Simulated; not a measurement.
Reactions of Cl3GeH2N, SMILES `[NH2][Ge]([Cl])([Cl])[Cl]`.

Computed with an electronic-structure code on PBE0-D4/def2-TZVP structures; ΔE is electronic, products minus reactants. CCSD(T)/CBS adds triple-zeta CCSD(T) − MP2 to the extrapolated MP2 energy (def2 sets, frozen cores). This one scheme is used for every species, atoms too. DFT in def2-TZVPP. Open shells (•) are unrestricted, without spin–orbit coupling. Spin–orbit coupling would lower the free atoms: a little for Cl; clearly for Ge. def2 core potentials past Kr. For Ge, I, Se outer-core shells are correlated without core-valence functions, so the limit isn't a true one: a few kJ/mol of doubt a bond, and 10 to 20 or more in all where bonds break to atoms. Scalar relativity is left out up to krypton. Each species was taken in one conformer, which may not be the lowest.

```tsv
reaction	CCSD(T)/CBS(def2) (kJ/mol)
`[NH2][Ge]([Cl])([Cl])[Cl]` → 3 Cl• + Ge• + 2 H• + N•	2161
`[NH2][Ge]([Cl])([Cl])[Cl]` + CH₄ → `[CH3][Ge]([NH2])([Cl])[Cl]` + HCl	?
`[NH2][Ge]([Cl])([Cl])[Cl]` + H₂Se → `[Cl][Ge]([Cl])([Cl])[SeH]` + NH₃	-40
`[NH2][Ge]([Cl])([Cl])[Cl]` + H₂S → `[SH][Ge]([Cl])([Cl])[Cl]` + NH₃	-27
`[NH2][Ge]([Cl])([Cl])[Cl]` + H₂O → `[OH][Ge]([Cl])([Cl])[Cl]` + NH₃	?
`[NH2][Ge]([Cl])([Cl])[Cl]` + HI → `[Cl][Ge]([Cl])([Cl])[I]` + NH₃	-57
`[NH2][Ge]([Cl])([Cl])[Cl]` + NH₃ → `[NH2][Ge]([NH2])([Cl])[Cl]` + HCl	41
`[NH2][Ge]([Cl])([Cl])[Cl]` + HCl → germanium tetrachloride + NH₃	?
`[NH2][Ge]([Cl])([Cl])[Cl]` → Cl₂ + `[NH2][Ge][Cl]`	348
`[NH2][Ge]([Cl])([Cl])[Cl]` + H₂ → `[Cl][GeH]([Cl])[Cl]` + NH₃	0
```

(1) Fill in the missing values. (Estimate.)

Largest T1 diagnostic: 0.013, for `[NH2][Ge][Cl]`.

## Answers

(1) The calculation gave: `[NH2][Ge]([Cl])([Cl])[Cl]` + CH₄ → `[CH3][Ge]([NH2])([Cl])[Cl]` + HCl: +72.1 kJ/mol; `[NH2][Ge]([Cl])([Cl])[Cl]` + H₂O → `[OH][Ge]([Cl])([Cl])[Cl]` + NH₃: -12.4 kJ/mol; `[NH2][Ge]([Cl])([Cl])[Cl]` + HCl → germanium tetrachloride + NH₃: -41.4 kJ/mol.

Wall times of runs on species here (2 to 10 atoms): PBE0-D4/def2-TZVPP single point (19 runs), 0.05 to 7 s each; PBE0-D4/def2-TZVP relaxation (19 runs), 0.15 to 35 s each; CCSD(T)/def2-TZVPP single point (19 runs), 0.1 s to 4.6 min each; PBE0-D4/def2-TZVP vibrational analysis (19 runs), 0.15 s to 3.3 min each. They ran on 2 to 4 threads of various AMD EPYC, Arm Neoverse and Intel Xeon processors (where recorded). Some hosts were shared with other jobs. The program was a development build.
